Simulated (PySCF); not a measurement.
The scaffold silaethenyl-X carries different groups X. All species are isolated molecules in the gas phase. One relaxed conformer stands for each flexible species; it need not be the lowest. Strings in code marks are SMILES.

The four lowest singlet excitations (Tamm–Dancoff). Method: ωB97X-D3(BJ)/def2-TZVP // PBE0-D3(BJ)/def2-TZVP in PySCF 2.14.0. Excitations are Tamm–Dancoff values on a coarser integration grid. The basis has no diffuse functions, so Rydberg states are missing or too high.

```tsv
state	energy (eV)	wavelength (nm)	oscillator strength
S1	4.82	257	0.292
S2	6.24	199	0.026
S3	6.46	192	0.053
S4	6.74	184	0.017
```

**Question.** Say which member gives these states.
A. `C=[SiH]N`
B. `C=C[SiH]=C` (C–C–Si–C torsion 15°)
C. `B[SiH]=C`
D. `C=[SiH]NC` (C–Si–N–C torsion 0°)

**Answer.** B, `C=C[SiH]=C` (C–C–Si–C torsion 15°)
